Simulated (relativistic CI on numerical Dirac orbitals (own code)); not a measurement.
**Calculated levels, Cm LXXVIII**

Method of calculation: Dirac-Coulomb-Breit CI, separate exchange-only KLI orbitals for each configuration, a model potential for QED, unscaled Slater integrals (own radial code, finite nucleus).

Configuration list (outside the closed core [Ne]): 3s2 3p6 3d, 3s2 3p5 3d2, 3s 3p6 3d2, 3s2 3p6 4s, 3s2 3p6 4p, 3s2 3p6 4d, 3s2 3p5 3d 4s, 3s2 3p6 4f, 3s2 3p5 3d 4p, 3s2 3p5 3d 4d, 3s2 3p5 3d 4f, 3s 3p6 3d 4s, 3s2 3p6 5s, 3s 3p6 3d 4p, 3p6 3d2 4p, 3s2 3p6 5p, 3s2 3p6 5d, 3s 3p6 3d 4d, 3s2 3p6 5f, 3s2 3p6 5g, 3s 3p6 3d 4f, 3p6 3d3, 3p5 3d4, 3p5 3d3 4s, 3p6 3d2 4s, 3p5 3d2 4s2, 3p6 3d2 4d, 3p5 3d3 4d, 3p5 3d2 4s 4d. Double excitations out of closed p, d and f shells are left out; levels of such configurations are missing from the list, as are those of other unlisted configurations, and high levels can miss mixing partners. These lack a partner that the ground configuration has and come out too high: 3s2 3p5 3d 4p, 3s2 3p5 3d 4f.

The lowest level is 3s2 3p6 3d 2D_3/2, with 100 % of that term; Hund's rules for 3s2 3p6 3d give 2D with J = 3/2, in agreement.

```tsv
No.	Configuration	Term	J	E (10³ cm⁻¹)	%	Landé g	jj configuration (%)
1	3s2 3p6 3d	2D	3/2	0.0	100	0.776	3d3/2 (100)
2	3s2 3p6 3d	2D	5/2	2089.1	100	1.178	3d5/2 (100)
3	3p5 3d2(3F)	4D°	3/2	2895.0	34	0.921	3p3/2^3 3d3/2^2 (100)
4	3p5 3d2(3F)	4D°	1/2	2948.1	76	0.177	3p3/2^3 3d3/2^2 (98)
5	3p5 3d2(3F)	4F°	5/2	2974.3	31	0.983	3p3/2^3 3d3/2^2 (99)
6	3p5 3d2(3F)	2G°	7/2	2985.4	36	1.002	3p3/2^3 3d3/2^2 (100)
7	3p5 3d2(1S)	2P°	3/2	3275.6	36	1.299	3p3/2^3 3d3/2^2 (99)
8	3p5 3d2(3F)	4D°	5/2	4910.6	48	1.226	3p3/2^3 3d3/2 3d5/2 (100)
9	3p5 3d2(3F)	4G°	9/2	4947.3	69	1.151	3p3/2^3 3d3/2 3d5/2 (100)
10	3p5 3d2(3F)	4F°	7/2	4995.5	49	1.209	3p3/2^3 3d3/2 3d5/2 (99)
11	3p5 3d2(3F)	4D°	3/2	5049.0	49	1.085	3p3/2^3 3d3/2 3d5/2 (99)
12	3p5 3d2(3P)	4P°	5/2	5063.5	40	1.209	3p3/2^3 3d3/2 3d5/2 (100)
13	3p5 3d2(1G)	2H°	11/2	5065.2	76	1.112	3p3/2^3 3d3/2 3d5/2 (100)
14	3p5 3d2(3F)	2G°	7/2	5089.2	42	1.082	3p3/2^3 3d3/2 3d5/2 (100)
15	3p5 3d2(3P)	2S°	1/2	5175.7	36	1.604	3p3/2^3 3d3/2 3d5/2 (100)
16	3p5 3d2(1G)	2F°	7/2	5220.6	36	1.099	3p3/2^3 3d3/2 3d5/2 (100)
17	3p5 3d2(3P)	4D°	5/2	5241.8	50	1.242	3p3/2^3 3d3/2 3d5/2 (100)
18	3p5 3d2(1G)	2G°	9/2	5270.6	65	1.078	3p3/2^3 3d3/2 3d5/2 (100)
19	3p5 3d2(3P)	4S°	3/2	5288.8	38	1.453	3p3/2^3 3d3/2 3d5/2 (100)
20	3p5 3d2(3F)	2D°	3/2	5498.1	47	0.864	3p3/2^3 3d3/2 3d5/2 (99)
21	3p5 3d2(1G)	2F°	5/2	5559.1	81	0.876	3p3/2^3 3d3/2 3d5/2 (99)
22	3p5 3d2(3P)	2P°	1/2	5624.1	74	0.613	3p3/2^3 3d3/2 3d5/2 (98)
23	3p5 3d2(3F)	4G°	11/2	7023.6	76	1.207	3p3/2^3 3d5/2^2 (100)
24	3p5 3d2(1D)	2D°	5/2	7127.1	53	1.193	3p3/2^3 3d5/2^2 (100)
25	3p5 3d2(3F)	4F°	9/2	7147.7	52	1.191	3p3/2^3 3d5/2^2 (100)
26	3p5 3d2(1D)	2F°	7/2	7192.7	51	1.222	3p3/2^3 3d5/2^2 (100)
27	3p5 3d2(1D)	2P°	1/2	7281.2	60	1.084	3p3/2^3 3d5/2^2 (100)
28	3p5 3d2(3F)	2F°	7/2	7439.7	47	1.165	3p3/2^3 3d5/2^2 (99)
29	3p5 3d2(1S)	2P°	3/2	7549.7	51	1.260	3p3/2^3 3d5/2^2 (100)
30	3p5 3d2(3F)	2D°	5/2	7665.4	58	1.154	3p3/2^3 3d5/2^2 (99)
31	3p5 3d2(1S)	2P°	3/2	7684.4	61	1.269	3p3/2^3 3d5/2^2 (99)
32	3p5 3d2(3F)	4G°	5/2	13029.4	49	0.740	3p1/2 3p3/2^4 3d3/2^2 (100)
33	3p5 3d2(1S)	2P°	1/2	13532.3	53	0.631	3p1/2 3p3/2^4 3d3/2^2 (100)
34	3p5 3d2(3F)	2D°	3/2	13562.8	50	0.791	3p1/2 3p3/2^4 3d3/2^2 (99)
35	3p5 3d2(3F)	4G°	7/2	15037.4	50	0.996	3p1/2 3p3/2^4 3d3/2 3d5/2 (100)
36	3p5 3d2(3F)	2D°	5/2	15065.4	25	1.042	3p1/2 3p3/2^4 3d3/2 3d5/2 (100)
37	3p5 3d2(3P)	4D°	3/2	15135.5	40	1.133	3p1/2 3p3/2^4 3d3/2 3d5/2 (100)
38	3p5 3d2(3P)	4P°	1/2	15172.8	48	1.751	3p1/2 3p3/2^4 3d3/2 3d5/2 (100)
39	3p5 3d2(1G)	2H°	9/2	15191.7	55	0.992	3p1/2 3p3/2^4 3d3/2 3d5/2 (100)
40	3p5 3d2(3F)	2D°	5/2	15505.5	34	1.124	3p1/2 3p3/2^4 3d3/2 3d5/2 (100)
41	3p5 3d2(1G)	2F°	7/2	15548.4	53	1.086	3p1/2 3p3/2^4 3d3/2 3d5/2 (100)
42	3p5 3d2(3P)	2P°	3/2	15620.8	40	1.314	3p1/2 3p3/2^4 3d3/2 3d5/2 (100)
43	3s 3d2(3F)	4F	3/2	15762.0	73	0.508	3s 3d3/2^2 (100)
44	3s 3d2(3F)	4F	5/2	15875.3	37	1.022	3s 3d3/2^2 (99)
45	3s 3d2(3P)	4P	1/2	16118.7	48	2.067	3s 3d3/2^2 (99)
46	3p5 3d2(3F)	4D°	7/2	17147.6	40	1.225	3p1/2 3p3/2^4 3d5/2^2 (100)
47	3p5 3d2(3F)	2G°	9/2	17229.4	41	1.109	3p1/2 3p3/2^4 3d5/2^2 (100)
48	3p5 3d2(1D)	2P°	3/2	17276.0	30	1.300	3p1/2 3p3/2^4 3d5/2^2 (100)
49	3p5 3d2(1D)	2F°	5/2	17322.6	39	1.073	3p1/2 3p3/2^4 3d5/2^2 (100)
50	3p5 3d2(1S)	2P°	1/2	17583.4	72	0.632	3p1/2 3p3/2^4 3d5/2^2 (100)
51	3s 3d2(3F)	4F	7/2	17811.6	85	1.189	3s 3d3/2 3d5/2 (100)
52	3s 3d2(3F)	4F	5/2	17852.2	55	1.153	3s 3d3/2 3d5/2 (100)
53	3s 3d2(3P)	4P	3/2	17932.9	84	1.530	3s 3d3/2 3d5/2 (100)
54	3s 3d2(1G)	2G	9/2	17995.6	74	1.145	3s 3d3/2 3d5/2 (99)
55	3s 3d2(3F)	2F	5/2	18036.3	56	1.091	3s 3d3/2 3d5/2 (100)
56	3s 3d2(1G)	2G	7/2	18096.8	75	0.931	3s 3d3/2 3d5/2 (100)
57	3s 3d2(3P)	2P	3/2	18129.4	53	1.089	3s 3d3/2 3d5/2 (99)
58	3s 3d2(3P)	2P	1/2	18195.8	69	1.273	3s 3d3/2 3d5/2 (99)
59	3s 3d2(3F)	4F	9/2	19906.1	74	1.253	3s 3d5/2^2 (99)
60	3s 3d2(1D)	2D	5/2	20065.4	50	1.325	3s 3d5/2^2 (100)
61	3s 3d2(3F)	2F	7/2	20143.5	64	1.084	3s 3d5/2^2 (100)
62	3s 3d2(3P)	2P	3/2	20206.2	45	1.055	3s 3d5/2^2 (99)
63	3s 3d2(1S)	2S	1/2	20400.7	64	1.913	3s 3d5/2^2 (100)
64	3s2 3p6 4s	2S	1/2	31167.2	100	1.984	4s (100)
65	3p6 3d3	2D	3/2	31902.3	43	0.749	3d3/2^3 (100)
66	3s2 3p6 4p	2P°	1/2	32225.2	100	0.648	4p1/2 (100)
67	3p6 3d3	4F	5/2	33867.3	78	1.049	3d3/2^2 3d5/2 (100)
68	3s2 3p5 3d 4s	4P°	1/2	33913.5	79	2.218	3p3/2^3 3d3/2 4s (100)
69	3p6 3d3	4P	3/2	33939.0	38	1.135	3d3/2^2 3d5/2 (100)
70	3p6 3d3	2H	9/2	33961.6	50	1.007	3d3/2^2 3d5/2 (100)
```

Energies count from the lowest computed level; ° marks odd parity. Percentages are summed over parent terms; the parents shown are those of the largest component, closed shells are left out there. Filled j subshells are mostly left out of the jj labels.

The mean weight of the leading LS term, summed over parents, in these 70 levels is 56 %, and that of the leading jj configuration (from the same eigenvectors) 100 %, so jj coupling describes them better and the LS labels are nominal.

At this charge energies of transitions that change n are usually good to better than 1 %, and those within a shell (Δn = 0) to a few per cent.

LS names give the leading component of a level, which can be under half, so a name can repeat, a term be missing and a line seem to break the LS rules.

Timing: the run behind this took 3.1 s of wall time on one thread of Intel Xeon Platinum 8488C (Sapphire Rapids). The host was shared with other jobs, which can slow a run.
